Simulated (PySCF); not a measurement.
**Substituent effects on chemical shifts**

Parent skeleton `[CH3:1][N+:2]([CH3:3])([CH3:4])[GaH3-:5]`; one hydrogen on atom 5 is replaced by X. Hydrogens on one atom are averaged.

Computed data (PySCF 2.14): PBE0/pcSseg-1 with gauge-including orbitals, coordinates at the PBE0-D3(BJ)/def2-SVP level. Averaged over atoms made equivalent by symmetry, fast rotation or ring inversion, single conformer, gas phase, non-relativistic.

References, each an isolated molecule treated in the same way: ¹³C (σref 184.41), ¹H (σref 31.27) against TMS; ¹⁵N (σref 265.67) against NH3; ⁷¹Ga (σref 1710.18) against GaH4-.

Parent (X = H): C1/C3/C4 48.8, N2 43.3, Ga5 256.5, H(C1)/H(C3)/H(C4) 2.35, H(Ga5) 4.29 ppm. Effects are Δδ = δ(X) − δ(H), positive for deshielding.

Problem. Give Δδ (ppm) for X = CF=CF2, CHF2, nPr, CH2CF3, OCHF2.

Solution. 
| X | SMILES | C1/C3/C4 | N2 | Ga5 | H(C1)/H(C3)/H(C4) | H(Ga5) |
| --- | --- | --- | --- | --- | --- | --- |
| CF=CF2 | C[N+](C)(C)[GaH2-][C](F)=C(F)F | -0.6 | +1.2 | -25.1 | +0.11 | +0.05 |
| CHF2 | C[N+](C)(C)[GaH2-][CH](F)F | +0.2 | +2.6 | -21.1 | +0.11 | -0.20 |
| nPr | CC[CH2][GaH2-][N+](C)(C)C | -0.6 | +0.0 | +46.4 | -0.09 | +0.06 |
| CH2CF3 | C[N+](C)(C)[GaH2-][CH2]C(F)(F)F | -0.7 | -0.2 | +21.3 | -0.07 | -0.05 |
| OCHF2 | C[N+](C)(C)[GaH2-][O]C(F)F | -1.7 | +1.9 | -44.6 | +0.08 | +0.04 |

Problem. Which position responds most, and to which substituents?

Solution. Ga5: from -44.6 ppm with OCHF2 to +46.4 ppm with nPr.

Experimental scales use liquid or dissolved standards, which lie at an offset from isolated NH3 (liquid NH3: subtract about 20 ppm).

Run times: 6 timed runs behind this (PBE0/pcSseg-1 NMR shielding; inputs of 17 to 26 atoms) took 20 s to 4 min of wall time each (median 94 s), on one thread of various AMD EPYC, Arm Neoverse and Intel Xeon processors. The hosts were shared with other jobs, which can slow a run.
